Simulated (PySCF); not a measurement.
Isomers of C6H11NSi2 side by side.

PySCF, B3LYP/def2-SVPD, density fitting, gas phase; each molecule at its own PBE0-D3(BJ)/def2-SVP geometry, one conformer. Singlet excitations by full TDDFT with frozen cores, triplets by Tamm–Dancoff TDDFT and ionisation energies by ΔSCF, from the lowest of the holes tried. 

Torsions of the conformers computed, which needn't be the lowest (atom-mapped SMILES):
- `[CH:1]#[C:2][CH2:3][C:4]#[C:5][Si@H:6]([SiH3:7])[NH:8][CH3:9]`: C5–Si6–N8–C9 68°
- `[N:1]#[C:2][Si@H:3](/[CH:4]=[CH:5]\[SiH3:6])[CH:7]1[CH2:8][CH2:9]1`: C2–Si3–C4–C5 164°, C2–Si3–C7–C8 145°
- `[N:1]#[C:2]/[CH:3]=[CH:4]/[CH2:5][SiH2:6]/[CH:7]=[CH:8]\[SiH3:9]`: C3–C4–C5–Si6 97°, C4–C5–Si6–C7 -66°, C5–Si6–C7–C8 84°
- `[NH2:1][SiH2:2][c:3]1[cH:4][cH:5][c:6]([SiH3:7])[cH:8][cH:9]1`: N1–Si2–C3–C4 -153°, H–N1–Si2–C3 -156°, H–N1–Si2–C3 62°
- `[NH2:1][Si@@H:2]([SiH3:3])[c:4]1[cH:5][cH:6][cH:7][cH:8][cH:9]1`: N1–Si2–C4–C5 -31°, H–N1–Si2–Si3 43°, H–N1–Si2–Si3 -177°
- `[CH3:1][CH:2]([CH3:3])[Si@@H:4]([C:5]#[N:6])[C:7]#[C:8][SiH3:9]`: C1–C2–Si4–C5 -57°

Reference: `C#CCC#C[Si@H]([SiH3])NC`, with HOMO energy -6.64 eV, LUMO energy -0.54 eV, lowest singlet excitation 5.12 eV, lowest triplet excitation 4.72 eV, mean polarisability 138.0 au, dipole moment 1.66 D and vertical ionisation energy 8.53 eV.

Changes against it:

```
                  molecule  Δ electronic energy (kcal/mol)  Δ HOMO energy (eV)  Δ LUMO energy (eV)  Δ lowest singlet excitation (eV)  Δ lowest triplet excitation (eV)  Δ mean polarisability (au)  Δ dipole moment (D)  Δ vertical ionisation energy (eV)
   N[SiH2]c1ccc([SiH3])cc1                           -89.5               -0.46               -0.67                             -0.05                             -0.80                        -1.6                -0.18                              +0.26
  N[Si@@H]([SiH3])c1ccccc1                           -91.6               -0.21               -0.41                             +0.03                             -0.72                        -0.9                -0.35                              +0.01
CC(C)[Si@@H](C#N)C#C[SiH3]                           -41.9               -1.46               -0.83                             +0.28                             -0.21                        -7.0                +2.46                              +1.35
```

Rows whose labels were lost:

```tsv
row	Δ electronic energy (kcal/mol)	Δ HOMO energy (eV)	Δ LUMO energy (eV)	Δ lowest singlet excitation (eV)	Δ lowest triplet excitation (eV)	Δ mean polarisability (au)	Δ dipole moment (D)	Δ vertical ionisation energy (eV)
P	-33.7	-1.48	-1.21	+0.48	-0.74	-12.3	+2.62	+1.38
Q	-32.4	-0.75	-1.19	+0.02	-1.19	-4.9	+3.16	+0.68
```

**Question.** Which row belongs to which of `N#C[Si@H](/C=C\[SiH3])C1CC1` and `N#C/C=C/C[SiH2]/C=C\[SiH3]`?

**Answer.** P = `N#C[Si@H](/C=C\[SiH3])C1CC1` and Q = `N#C/C=C/C[SiH2]/C=C\[SiH3]`. P and Q are told apart most clearly by the mean polarisability (-12.3 against -4.9 au).

**Question.** Which row has the smallest HOMO–LUMO gap and which the largest, and does the HOMO or the LUMO shift more there?

**Answer.** Smallest, counted from the reference: Q, -0.44 eV (HOMO -0.75, LUMO -1.19), the larger shift being that of the LUMO. Largest: `CC(C)[Si@@H](C#N)C#C[SiH3]`, +0.63 eV (HOMO -1.46, LUMO -0.83), the larger shift being that of the HOMO.

Cost: 6 timed runs behind this (TDDFT B3LYP/def2-SVPD; inputs of 20 atoms) needed 3.1 to 19 min of wall time each (median 10 min), on one thread of various AMD EPYC and Arm Neoverse processors. The hosts were shared with other jobs, which can slow a run.
